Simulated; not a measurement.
Reaction (cleavage of the Si–P bond): `C#C[SiH2]P` + `[SiH3]S` → `C#C[SiH2]S[SiH3]` + PH₃

Computed with an electronic-structure code on PBE0-D4/def2-TZVP structures; ΔE is electronic, products minus reactants. CCSD(T)/CBS is the MP2 limit (def2-TZVPP, def2-QZVPP) plus CCSD(T) − MP2 in def2-TZVPP, frozen cores. This one scheme is used for every species. Functionals use def2-TZVPP. B3LYP here is the variant with VWN-RPA as its local correlation; programs differ in this. Each species was taken in one conformer, which may not be the lowest.

`C#C[SiH2]P`:

```xyz
9

C    -1.773    1.553   -0.951
C    -0.932    1.010   -0.279
Si    0.343    0.150    0.700
P     0.484   -1.966   -0.061
H    -2.518    2.037   -1.540
H    -0.080    0.107    2.122
H     1.615    0.909    0.592
H     1.175   -1.580   -1.241
H     1.685   -2.219    0.659
```

`[SiH3]S`:

Cartesian coordinates in Å:
```
Si 0.065 0.364 0.377
S -0.827 -1.313 -0.604
H 1.486 0.104 0.721
H -0.730 0.547 1.614
H -0.009 1.589 -0.459
H 0.016 -1.291 -1.650
```

`C#C[SiH2]S[SiH3]`:

```xyz
11

C    -1.114    2.244    0.221
C    -1.237    1.062    0.014
Si   -1.361   -0.730   -0.289
S     0.380   -1.452   -1.283
Si    1.839   -0.625    0.050
H    -1.011    3.289    0.402
H    -1.541   -1.404    1.019
H    -2.506   -1.015   -1.184
H     2.135    0.789   -0.282
H     3.063   -1.445   -0.118
H     1.352   -0.713    1.450
```

PH₃:

```xyz
4

P     0.477    0.283    0.170
H    -0.640    0.932   -0.420
H    -0.333   -0.472    1.059
H     0.496   -0.744   -0.809
```

**Question.** Is it downhill or uphill in electronic energy at CCSD(T)/CBS, and by how much? (An estimate is asked.)

**Answer.** The calculation gave: Downhill: ΔE = -46.1 kJ/mol.

**Question.** What do these levels give: PBE-D4, ωB97X-V, ωB97M-V, B2PLYP, B3LYP, HF/def2-TZVPP, SCS-MP2/def2-TZVPP, CCSD(T)/def2-TZVPP, HF/def2-QZVPP, MP2/def2-QZVPP, SCS-MP2/def2-QZVPP, HF/CBS(def2)? (An estimate is asked.)

**Answer.** Computed: PBE-D4 -39.8, ωB97X-V -44.4, ωB97M-V -47.0, B2PLYP -42.8, B3LYP -37.4, HF/def2-TZVPP -43.9, SCS-MP2/def2-TZVPP -49.2, CCSD(T)/def2-TZVPP -45.1, HF/def2-QZVPP -43.9, MP2/def2-QZVPP -51.4, SCS-MP2/def2-QZVPP -49.7, HF/CBS(def2) -43.9 kJ/mol.

Largest T1 diagnostic among the species: 0.014.

The D4 term adds −8.0 kJ/mol with B3LYP and −4.6 kJ/mol with PBE0; it sums over pairs of atoms, weighted by their polarisabilities, and B3LYP, whose exchange is more repulsive, gets the larger term.

Wall-clock times of runs on species here (4 to 11 atoms): PBE-D4/def2-TZVPP single point (4 runs), 0.7 to 3.5 s each on 2 to 4 threads; B97M-V/def2-TZVPP single point (3 runs), 2.4 to 15 s each on 2 threads; wB97M-V/def2-TZVPP single point (4 runs), 2.8 to 15 s each on 2 to 4 threads; CCSD(T)/def2-QZVPP single point, 10 s on 2 threads; PBE0-D4/def2-TZVP relaxation (4 runs), 2.5 to 37 s each on 2 to 4 threads; CCSD(T)/def2-TZVPP single point (4 runs), 1 s to 1.9 min each on 2 to 4 threads. They ran on Arm Neoverse V1 or Arm Neoverse V2 (where recorded). Some hosts were shared, and the program was a development build.
